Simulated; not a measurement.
Harmonic frequencies (cm⁻¹) at PBE0-D4/def2-TZVP from the program: 71, 78, 93, 147, 195, 293, 319, 596, 676, 772, 832, 847, 880, 926, 1149, 1175, 1181, 1219, 1480, 1492, 1501, 2196, 2595, 2681, 3025, 3097, 3125.

Each molecule was computed in one conformer, which needn't be the lowest.

**Question.** Which molecule is it?
A. `NCB(O)[SeH]`
B. `CB(F)O[SiH3]`
C. `B[SiH2]C(O)F`
D. `B[SiH](F)OC`

**Answer.** D.

Wall times of runs on species here: PBE0-D4/def2-TZVP vibrational analysis (4 runs), 2 to 3.2 min each. They ran on 4 threads of Arm Neoverse V1 or Arm Neoverse V2 (where recorded). Some shared hosts; development build.
